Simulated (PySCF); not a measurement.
- geometry: GFN2-xTB
- GIAO PBE0/pcSseg-1 shieldings
- program: PySCF 2.14
- non-relativistic, averaged over atoms made equivalent by symmetry, fast rotation or ring inversion, one computed conformer, no solvent

Scale: ¹H, ¹³C against TMS (reference shieldings calculated alike). Shifts are as computed. Against solution values, carbons near 30 ppm lie about +3 ppm off and those near 130 ppm about +5 ppm. Of 1309 compounds with measured shifts, 239 miss one by over three times the rms of a fit or turn the order of signals round; such compounds aren't used in these exercises. OH and NH positions are gas-phase values without hydrogen bonding to other molecules.

Problem. Order these molecules by the shift of their most shielded carbon, lowest δ first.
A. C[C@@H](F)[C@H]1CC[SiH2]1
B. C=C/C=C(/C=C)CN
C. CC(C)[SiH2]/C=C\F

Solution. A (5.7 ppm, sp3 CH2 bonded to Si), C (16.8 ppm, sp3 CH bonded to Si), B (43.7 ppm, allylic sp3 CH2 bonded to N).

Problem. How many ¹³C and ¹H signals does each give (equivalence by symmetry and fast rotation, but not about amide C–N or C=N bonds)? `C[C@@H](F)[C@H]1CC[SiH2]1`, `CC(C)[SiH2]/C=C\F`, `CCC1(F)C[SiH2]C1`, `C=C/C=C(/C=C)CN`

Solution. C[C@@H](F)[C@H]1CC[SiH2]1: 5 C, 9 H; CC(C)[SiH2]/C=C\F: 4 C, 5 H; CCC1(F)C[SiH2]C1: 4 C, 6 H; C=C/C=C(/C=C)CN: 7 C, 9 H.

Timing: 4 timed runs behind this (PBE0/pcSseg-1 NMR shielding; inputs of 18 to 19 atoms) took 42 to 62 s of wall time each, on one thread of Arm Neoverse N1 or Intel Xeon Platinum 8375C. The hosts were shared with other jobs, which can slow a run.
